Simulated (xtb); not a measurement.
xtb input (GFN2-xTB):

```bash
xtb mol.xyz --gfn 2 --sp --chrg 1 --uhf 0
```
mol.xyz:
```
2

C     -0.00000000    -0.00000000    -0.69355328
F      0.00000000     0.00000000     0.46236885
```

End of the output:

```
         :::::::::::::::::::::::::::::::::::::::::::::::::::::
         ::                     SUMMARY                     ::
         :::::::::::::::::::::::::::::::::::::::::::::::::::::
         :: total energy              -6.052498184424 Eh    ::
         :: gradient norm              0.061829268638 Eh/a0 ::
         :: HOMO-LUMO gap              3.384399618398 eV    ::
         ::.................................................::
         :: SCC energy                -6.102220686550 Eh    ::
         :: -> isotropic ES            0.264629798384 Eh    ::
         :: -> anisotropic ES         -0.001070315205 Eh    ::
         :: -> anisotropic XC          0.003344777225 Eh    ::
         :: -> dispersion             -0.000136558059 Eh    ::
         :: repulsion energy           0.049722502126 Eh    ::
         :: add. restraining           0.000000000000 Eh    ::
         :: total charge               1.000000000000 e     ::
         :::::::::::::::::::::::::::::::::::::::::::::::::::::

           -------------------------------------------------
          |                Property Printout                |
           -------------------------------------------------

    * Orbital Energies and Occupations

         #    Occupation            Energy/Eh            Energy/eV
      -------------------------------------------------------------
         1        2.0000           -1.3902486             -37.8306
         2        2.0000           -1.1427164             -31.0949
         3        2.0000           -1.1140100             -30.3138
         4        2.0000           -1.1140100             -30.3138
         5        2.0000           -0.9664878             -26.2995 (HOMO)
         6                         -0.8421134             -22.9151 (LUMO)
         7                         -0.8421134             -22.9151
         8                          0.1116030               3.0369
      -------------------------------------------------------------
                  HL-Gap            0.1243744 Eh            3.3844 eV
             Fermi-level           -0.9043006 Eh          -24.6073 eV

     #   Z          covCN         q      C6AA      α(0)
     1   6 C        0.785     0.460    23.898     8.128
     2   9 F        0.785     0.540     5.804     2.846

 Mol. C6AA /au·bohr⁶  :         52.192129
 Mol. C8AA /au·bohr⁸  :       1290.801486
 Mol. α(0) /au        :         10.974033

Wiberg/Mayer (AO) data.
largest (>0.10) Wiberg bond orders for each atom

 ---------------------------------------------------------------------------
     #   Z sym  total        # sym  WBO       # sym  WBO       # sym  WBO
 ---------------------------------------------------------------------------
     1   6 C    2.263 --     2 F    2.263
     2   9 F    2.263 --     1 C    2.263
 ---------------------------------------------------------------------------
Note: The following floating-point exceptions are signalling: IEEE_DENORMAL
normal termination of xtb

Topologies differ in total number of bonds
Writing topology from bond orders to xtbtopo.mol

molecular dipole:
                 x           y           z       tot (Debye)
 q only:        0.000       0.000      -0.130
   full:        0.000       0.000       0.270       0.686
molecular quadrupole (traceless):
                xx          xy          yy          xz          yz          zz
 q only:       -0.601       0.000      -0.601       0.000       0.000       1.202
  q+dip:       -0.032       0.000      -0.032      -0.000       0.000       0.065
   full:        0.752       0.000       0.752      -0.000       0.000      -1.504

           -------------------------------------------------
          | TOTAL ENERGY               -6.052498184424 Eh   |
          | GRADIENT NORM               0.061829268638 Eh/α |
          | HOMO-LUMO GAP               3.384399618398 eV   |
           -------------------------------------------------

------------------------------------------------------------------------
------------------------------------------------------------------------
 total:
 SCF:
```
